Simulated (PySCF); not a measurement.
Members of one series of related molecules.

All values: PBE0/pcSseg-1 (PySCF) at GFN2-xTB geometries, gas phase, one conformer each.

Question: Rank by the lowest Hirshfeld charge on any atom, lowest value first.
A. `C=C[C@@H](C)C1=C[SiH2]C[SiH2]1`
B. `C[Si@@H](C=C)C1C[SiH2]C=1`
C. `C=C[C@H](C)C1=C[SiH2]C1=O`
D. `C=C[C@@H](C)C1=C[SiH2][SiH2]1`
E. `C=C[C@@H](CS)C1=C[SiH2]C1`

Answer: A (-0.250 e), C (-0.229 e), B (-0.214 e), E (-0.166 e), D (-0.140 e).

Question: Rank by the lowest IAO charge on any atom, highest value first.
A. `C=C[C@](C)(Cl)C1=C[SiH2]C1`
B. `C=C[C@@H](C)C1=C[SiH2]C[SiH2]1`
C. `C=C[Si@H](C)C1=C[SiH2]C1`
D. `C=C[C@@H](C)C1=C[SiH2]CO1`
E. `C=C[C@H](C)C1=C[SiH2]C1=O`

Answer: E (-0.416 e), A (-0.538 e), D (-0.566 e), C (-0.717 e), B (-0.831 e).

Question: Rank by dipole moment, highest first.
A. `[CH2:1]=[CH:2][C@:3]([CH3:4])([Cl:5])[C:6]1=[CH:7][SiH2:8][CH2:9]1` with C1–C2–C3–C4 -6°, C2–C3–C6–C7 -8°
B. `[CH2:1]=[CH:2][C@@H:3]([CH3:4])[C:5]1=[CH:6][SiH2:7][CH2:8][O:9]1` with C1–C2–C3–C4 120°, C2–C3–C5–C6 116°
C. `[CH2:1]=[CH:2][SiH2:3][C@@H:4]([CH3:5])[C:6]1=[CH:7][SiH2:8][CH2:9]1` with C1–C2–Si3–C4 -142°, C2–Si3–C4–C5 -176°, Si3–C4–C6–C7 99°
D. `[CH2:1]=[CH:2][C@H:3]([CH3:4])[C:5]1=[CH:6][SiH2:7][C:8]1=[O:9]` with C1–C2–C3–C4 -122°, C2–C3–C5–C6 -120°
E. `[CH2:1]=[CH:2][C@@H:3]([CH2:4][SH:5])[C:6]1=[CH:7][SiH2:8][CH2:9]1` with C1–C2–C3–C4 123°, C2–C3–C4–S5 -176°, C3–C4–S5–H -60°, C2–C3–C6–C7 -73°
F. `[CH3:1][O:2]/[CH:3]=[CH:4]\[C@H:5]([CH3:6])[C:7]1=[CH:8][SiH2:9][CH2:10]1` with C1–O2–C3–C4 176°, C3–C4–C5–C6 -134°, C4–C5–C7–C8 111°

Answer: D (2.84 D), F (2.44 D), A (1.94 D), E (1.70 D), C (0.54 D), B (0.31 D).

All values together:

| SMILES | change | formula | μ (D) | HOMO (eV) | LUMO (eV) | lowest IAO charge (e) | highest IAO charge (e) | lowest Hirshfeld charge (e) | highest Hirshfeld charge (e) |
| --- | --- | --- | --- | --- | --- | --- | --- | --- | --- |
| C=C[C@H](C)C1=C[SiH2]C1 | parent | C7H12Si | 0.49 | -7.25 | -0.25 | -0.539 (C) | +0.745 (Si) | -0.170 (C) | +0.336 (Si) |
| C=C[C@](C)(Cl)C1=C[SiH2]C1 | H on C replaced by Cl | C7H11ClSi | 1.94 | -7.60 | -0.75 | -0.538 (C) | +0.753 (Si) | -0.170 (C) | +0.346 (Si) |
| C=C[C@H]([SiH3])C1=C[SiH2]C1 | C replaced by Si | C6H12Si2 | 0.39 | -6.90 | -0.15 | -0.541 (C) | +0.750 (Si) | -0.167 (C) | +0.337 (Si) |
| C=C[C@@H](C)C1=C[SiH2]CO1 | O inserted into a C-C bond | C7H12OSi | 0.31 | -6.51 | 0.02 | -0.566 (C) | +0.735 (Si) | -0.213 (C) | +0.325 (Si) |
| C=C[C@@H](C)C1=C[SiH2]C[SiH2]1 | SiH2 inserted into a C-C bond | C7H14Si2 | 0.30 | -7.37 | -0.56 | -0.831 (C) | +0.760 (Si) | -0.250 (C) | +0.333 (Si) |
| C=C[SiH2][C@@H](C)C1=C[SiH2]C1 | SiH2 inserted into a C-C bond | C7H14Si2 | 0.54 | -6.93 | -0.45 | -0.539 (C) | +0.754 (Si) | -0.167 (C) | +0.338 (Si) |
| C=C[C@@H](C)C1=C[SiH2][SiH2]1 | C replaced by Si | C6H12Si2 | 0.51 | -7.40 | -0.36 | -0.410 (C) | +0.456 (Si) | -0.140 (C) | +0.235 (Si) |
| CO/C=C\[C@H](C)C1=C[SiH2]C1 | H on C replaced by OCH3 | C8H14OSi | 2.44 | -6.36 | 0.09 | -0.536 (C) | +0.742 (Si) | -0.170 (C) | +0.330 (Si) |
| C=C[C@H](C)C1=C[SiH2]C1=O | CH2 replaced by C=O | C7H10OSi | 2.84 | -6.68 | -1.67 | -0.416 (C) | +0.665 (Si) | -0.229 (O) | +0.330 (Si) |
| C=C[C@@H](CS)C1=C[SiH2]C1 | H on C replaced by SH | C7H12SSi | 1.70 | -6.74 | -0.49 | -0.536 (C) | +0.747 (Si) | -0.166 (C) | +0.342 (Si) |
| C=C[C@@H](CC)C1=C[SiH2]C1 | H on C replaced by CH3 | C8H14Si | 0.55 | -7.18 | -0.16 | -0.539 (C) | +0.746 (Si) | -0.166 (C) | +0.338 (Si) |
| C=C[Si@H](C)C1=C[SiH2]C1 | C replaced by Si | C6H12Si2 | 0.36 | -7.56 | -0.53 | -0.717 (C) | +0.899 (Si) | -0.214 (C) | +0.366 (Si) |

Conformers: `[CH2:1]=[CH:2][C@H:3]([CH3:4])[C:5]1=[CH:6][SiH2:7][CH2:8]1` with C1–C2–C3–C4 -129°, C2–C3–C5–C6 111°; `[CH2:1]=[CH:2][C@:3]([CH3:4])([Cl:5])[C:6]1=[CH:7][SiH2:8][CH2:9]1` with C1–C2–C3–C4 -6°, C2–C3–C6–C7 -8°; `[CH2:1]=[CH:2][C@H:3]([SiH3:4])[C:5]1=[CH:6][SiH2:7][CH2:8]1` with C1–C2–C3–Si4 -104°, C2–C3–C5–C6 -136°; `[CH2:1]=[CH:2][C@@H:3]([CH3:4])[C:5]1=[CH:6][SiH2:7][CH2:8][O:9]1` with C1–C2–C3–C4 120°, C2–C3–C5–C6 116°; `[CH2:1]=[CH:2][C@@H:3]([CH3:4])[C:5]1=[CH:6][SiH2:7][CH2:8][SiH2:9]1` with C1–C2–C3–C4 124°, C2–C3–C5–C6 118°; `[CH2:1]=[CH:2][SiH2:3][C@@H:4]([CH3:5])[C:6]1=[CH:7][SiH2:8][CH2:9]1` with C1–C2–Si3–C4 -142°, C2–Si3–C4–C5 -176°, Si3–C4–C6–C7 99°; `[CH2:1]=[CH:2][C@@H:3]([CH3:4])[C:5]1=[CH:6][SiH2:7][SiH2:8]1` with C1–C2–C3–C4 126°, C2–C3–C5–C6 19°; `[CH3:1][O:2]/[CH:3]=[CH:4]\[C@H:5]([CH3:6])[C:7]1=[CH:8][SiH2:9][CH2:10]1` with C1–O2–C3–C4 176°, C3–C4–C5–C6 -134°, C4–C5–C7–C8 111°; `[CH2:1]=[CH:2][C@H:3]([CH3:4])[C:5]1=[CH:6][SiH2:7][C:8]1=[O:9]` with C1–C2–C3–C4 -122°, C2–C3–C5–C6 -120°; `[CH2:1]=[CH:2][C@@H:3]([CH2:4][SH:5])[C:6]1=[CH:7][SiH2:8][CH2:9]1` with C1–C2–C3–C4 123°, C2–C3–C4–S5 -176°, C3–C4–S5–H -60°, C2–C3–C6–C7 -73°; `[CH2:1]=[CH:2][C@@H:3]([CH2:4][CH3:5])[C:6]1=[CH:7][SiH2:8][CH2:9]1` with C1–C2–C3–C4 121°, C2–C3–C4–C5 -176°, C2–C3–C6–C7 113°; `[CH2:1]=[CH:2][Si@H:3]([CH3:4])[C:5]1=[CH:6][SiH2:7][CH2:8]1` with C1–C2–Si3–C4 104°, C2–Si3–C5–C6 111°.

Question: Give the shifts from the parent, `C=C[C@H](C)C1=C[SiH2]C1`.

Answer: 
| SMILES | change in μ (D) | change in HOMO (eV) | change in LUMO (eV) |
| --- | --- | --- | --- |
| C=C[C@](C)(Cl)C1=C[SiH2]C1 | +1.45 | -0.35 | -0.50 |
| C=C[C@H]([SiH3])C1=C[SiH2]C1 | -0.10 | +0.35 | +0.10 |
| C=C[C@@H](C)C1=C[SiH2]CO1 | -0.18 | +0.74 | +0.27 |
| C=C[C@@H](C)C1=C[SiH2]C[SiH2]1 | -0.19 | -0.12 | -0.31 |
| C=C[SiH2][C@@H](C)C1=C[SiH2]C1 | +0.05 | +0.32 | -0.20 |
| C=C[C@@H](C)C1=C[SiH2][SiH2]1 | +0.02 | -0.15 | -0.11 |
| CO/C=C\[C@H](C)C1=C[SiH2]C1 | +1.95 | +0.89 | +0.34 |
| C=C[C@H](C)C1=C[SiH2]C1=O | +2.35 | +0.57 | -1.42 |
| C=C[C@@H](CS)C1=C[SiH2]C1 | +1.21 | +0.51 | -0.24 |
| C=C[C@@H](CC)C1=C[SiH2]C1 | +0.06 | +0.07 | +0.09 |
| C=C[Si@H](C)C1=C[SiH2]C1 | -0.13 | -0.31 | -0.28 |

Cost: 12 timed runs behind this (PBE0/pcSseg-1 NMR shielding; inputs of 19 to 24 atoms) took 69 s to 2.3 min of wall time each (median 92 s), on one thread of various Arm Neoverse and Intel Xeon processors. The hosts were shared with other jobs.
